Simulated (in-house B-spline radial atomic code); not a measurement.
Whole-atom quantities along the 36-electron series, configuration [Ar] 3d10 4s2 4p6. Computed with a B-spline radial code for spherical atoms: non-relativistic Hartree-Fock, average of the configuration, point nuclei.

For ions that NIST doesn't list, the configuration is carried over from the isoelectronic series.

This level leaves out relativity, spin-orbit splitting included, which matters for heavy ions.

```tsv
ion	Z	E/Z² (Eh)	Σ<r²> (bohr²)	n(0)/Z³ (bohr⁻³)	Lamb diamagnetic shielding (ppm)	repulsion over attraction
Lr67+	103	-2.7944	1.0787	0.72546	10993	0.070502
Rf68+	104	-2.7985	1.0538	0.72567	11108.4	0.069872
Db69+	105	-2.8025	1.0297	0.72589	11223.8	0.069253
Sg70+	106	-2.8064	1.0064	0.72609	11339.2	0.068644
Bh71+	107	-2.8103	0.98393	0.72629	11454.6	0.068046
Hs72+	108	-2.8141	0.96219	0.72649	11570	0.067458
Mt73+	109	-2.8178	0.94117	0.72669	11685.3	0.066879
Ds74+	110	-2.8215	0.92084	0.72688	11800.7	0.066311
Rg75+	111	-2.8251	0.90116	0.72707	11916.1	0.065752
Cn76+	112	-2.8287	0.8821	0.72726	12031.5	0.065202
Fl78+	114	-2.8356	0.84578	0.72763	12262.3	0.064129
Mc79+	115	-2.839	0.82845	0.7278	12377.7	0.063606
Lv80+	116	-2.8423	0.81166	0.72798	12493.1	0.063091
Ts81+	117	-2.8456	0.79537	0.72815	12608.5	0.062584
Og82+	118	-2.8488	0.77957	0.72832	12723.9	0.062085
```

(1) With what power of Z does the column «Σ<r²> (bohr²)» change over this range?

Results:

(1) A fit of the logarithm of its size against log Z from Z = 103 to 118 has slope -2.39. Unscreened non-relativistic hydrogenic orbitals would give -2.

Cost: 15 timed runs behind this took 0.04 to 0.12 s of wall time each (median 0.06 s), on one thread (processor not recorded).
